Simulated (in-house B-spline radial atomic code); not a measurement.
Response of neutral oganesson as one setting changes: the share of exact exchange in a PBE hybrid. A dash marks a strongly mixed or unbound state. Computed with an all-electron radial atomic-structure program (B-spline basis): linear response of the closed shell [Rn] 5f14 6d10 7s2 7p6 with the functional's adiabatic kernel; scalar-relativistic (spin-free one-electron X2C), finite nucleus, no spin-orbit coupling, no double excitations, S, P, D and F terms only; shells from n = 5 respond. Only terms of natural parity with L up to 3 were computed.

Spin-orbit coupling is strong here, so these LS terms don't match observed levels.

| share of exact exchange in a PBE hybrid | lowest 1P (eV) | lowest 3P, Tamm-Dancoff (eV) | minus highest occupied level (eV) | α (bohr³) |
| --- | --- | --- | --- | --- |
| 0 | 7p → 8s 6.165 | 7p → 8s 5.800 | 7.202 | 46.68 |
| 0.1 | 7p → 8s 6.297 | 7p → 8s 5.912 | 7.635 | 46.02 |
| 0.2 | 7p → 8s 6.430 | 7p → 8s 6.025 | 8.071 | 45.39 |
| 0.3 | ? | ? | ? | ? |
| 0.4 | 7p → 8s 6.696 | 7p → 8s 6.252 | 8.955 | 44.18 |
| 0.5 | 7p → 8s 6.830 | 7p → 8s 6.366 | 9.403 | 43.61 |
| 0.6 | 7p → 8s 6.964 | 7p → 8s 6.481 | 9.853 | 43.06 |
| 0.7 | 7p → 8s 7.098 | 7p → 8s 6.595 | 10.308 | 42.52 |
| 0.8 | 7p → 8s 7.233 | 7p → 8s 6.710 | 10.765 | 42 |
| 0.9 | ? | ? | ? | ? |
| 1 | 7p → 8s 7.504 | 7p → 8s 6.940 | 11.689 | 41.01 |

(1) What belongs in the row for 0.3?

(2) What belongs in the row for 0.9?

Results:

(1) lowest 1P (eV): 7p → 8s 6.563; lowest 3P, Tamm-Dancoff (eV): 7p → 8s 6.139; minus highest occupied level (eV): 8.511; α (bohr³): 44.77.

(2) lowest 1P (eV): 7p → 8s 7.368; lowest 3P, Tamm-Dancoff (eV): 7p → 8s 6.825; minus highest occupied level (eV): 11.226; α (bohr³): 41.5.

Timing: 7 timed runs behind this needed 10 to 14 s of wall time each (median 13 s), on one thread of Arm Neoverse N1. The hosts were shared with other jobs.
